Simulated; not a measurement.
Program: an electronic-structure code. Geometries: PBE0-D4/def2-TZVP. ΔE: electronic, gas phase. CCSD(T)/CBS adds triple-zeta CCSD(T) − MP2 to the extrapolated MP2 energy (def2 sets, frozen cores). DFT in def2-TZVPP. B3LYP here is the variant with VWN-RPA as its local correlation; programs differ in this. def2 core potentials past Kr. For Br, Ga, Sn outer-core shells are correlated without core-valence functions, which leaves a few kJ/mol of doubt a bond. Scalar relativity is left out up to krypton. One conformer a species, not always the lowest.

Reaction (redistribution): `[F][Ga]([Br])[SnH3]` + `CN(C)[SiH2]S` → `C[N](C)[Ga]([F])[Br]` + `S[SiH2][SnH3]`

`[F][Ga]([Br])[SnH3]`:

```xyz
7

F     0.986    0.545   -2.536
Ga    1.025    0.548   -0.782
Br    2.932    1.507    0.037
Sn   -0.928   -0.479    0.598
H    -0.935    0.213    2.153
H    -2.405   -0.174   -0.188
H    -0.676   -2.159    0.718
```

`CN(C)[SiH2]S`:

```xyz
14

C    -0.536    1.148    1.018
N     0.130    0.461   -0.063
C    -0.558    0.569   -1.327
Si    1.203   -0.829    0.260
S     0.349   -2.662    0.998
H     0.049    1.070    1.937
H    -1.537    0.741    1.221
H    -0.648    2.213    0.782
H     0.004    0.059   -2.113
H    -0.659    1.621   -1.619
H    -1.569    0.136   -1.295
H     1.917   -1.112   -1.008
H     2.102   -0.434    1.371
H    -0.248   -2.983   -0.162
```

`C[N](C)[Ga]([F])[Br]`:

Z-matrix (Å, degrees):
```
C
N 1 1.441
H 1 1.098 2 111.2
H 1 1.092 2 110.9 3 -120.1
H 1 1.098 2 111.2 3 119.9
C 2 1.443 1 114.4 3 -59.9
Ga 2 1.795 1 123.6 3 119.9
H 6 1.091 2 110.8 1 -179.9
H 6 1.098 2 111.1 1 -59.8
H 6 1.098 2 111.2 1 60.0
F 7 1.747 2 117.9 1 -179.9
Br 7 2.262 2 124.3 1 0.1
```

`S[SiH2][SnH3]`:

Cartesian coordinates in Å:
```
S -0.630 -2.441 0.098
Si -0.354 -0.516 1.003
Sn 0.675 1.142 -0.659
H -1.343 -1.981 -0.944
H -1.632 0.015 1.550
H 0.569 -0.778 2.136
H -0.270 1.164 -2.084
H 0.726 2.729 -0.027
H 2.259 0.666 -1.073
```

| level | ΔE (kJ/mol) | difference from CCSD(T)/CBS |
| --- | --- | --- |
| r2SCAN-D4 | 62.2 | 4.2 |
| PBE0-D4 | 62.2 | 4.2 |
| ωB97X-V | 61.3 | 3.3 |
| B2PLYP | 64.6 | 6.6 |
| B3LYP | 69.8 | 11.8 |
| CCSD(T)/def2-TZVPP | 55.7 | -2.3 |
| HF/def2-QZVPP | 69.3 | 11.3 |
| MP2/def2-QZVPP | 58.1 | 0.1 |
| SCS-MP2/def2-QZVPP | 58.6 | 0.6 |
| MP2/CBS(def2) | 59.1 | 1.1 |
| CCSD(T)/CBS | 58.0 | 0 |

Largest T1 diagnostic among the species: 0.013.

In def2-TZVPP, CCSD(T) changes the Hartree–Fock value by −13.7 kJ/mol (the triples alone add −1.5 kJ/mol) and MP2 changes it by −12.6 kJ/mol.

CCSD(T)/CBS has its own doubt, a few kJ/mol and more with outer-core shells, so smaller differences from it don't rank the levels.

Wall times of runs on species here (7 to 14 atoms): PBE0-D4/def2-TZVPP single point (4 runs), 4 to 6.5 s each on 2 to 4 threads, plus one NVIDIA H100 GPU for one of the runs; wB97X-V/def2-TZVPP single point (4 runs), 5.5 to 13 s each on 2 to 4 threads, plus one NVIDIA H100 GPU for one of the runs; PBE0-D4/def2-TZVP relaxation (4 runs), 31 to 57 s each on 2 to 4 threads, plus one NVIDIA H100 GPU for one of the runs; CCSD(T)/def2-TZVPP single point (4 runs), 12 s to 14 min each on 2 to 4 threads, plus one NVIDIA H100 GPU for one of the runs. They ran on Arm Neoverse V1 or Arm Neoverse V2 (where recorded). Some hosts and some GPUs were shared, so the times are rough. The program was a development build.
